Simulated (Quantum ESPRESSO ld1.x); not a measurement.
Values are calculated unless marked as measured or tabulated.
Species: Md IV. Configuration: [Xe] 4f14 5d10 5f12 6p6 6d2 (not the ground configuration). Code: ld1.x of Quantum ESPRESSO 7.5. Model: Dirac Kohn-Sham, BLYP, spin-unpolarised, spherical densities, point nucleus; open shells are shared between the two j in proportion to 2j + 1.

Spin-orbit splittings of the eigenvalues, e(l+1/2) - e(l-1/2), with zeta = 2 splitting/(2l+1) and mean radii in bohr:

shell,occ.,splitting (eV),zeta (eV),<r> j=l-1/2,<r> j=l+1/2
2p,6,6172,4114,0.03875,0.05031
3p,6,1457,971.2,0.1188,0.1394
3d,10,277.0,110.8,0.1196,0.1255
4p,6,397.3,264.9,0.2711,0.3104
4d,10,69.93,27.97,0.3037,0.3149
4f,14,19.54,5.583,0.2971,0.3024
5p,6,104.0,69.31,0.5721,0.6539
5d,10,15.35,6.139,0.7119,0.7392
5f,12,2.384,0.6811,0.9888,1.015
6p,6,17.90,11.93,1.318,1.554
6d,2,1.418,0.5671,2.105,2.203

Run time: the calculation behind this needed 2.4 s of wall time on one thread (processor not recorded).
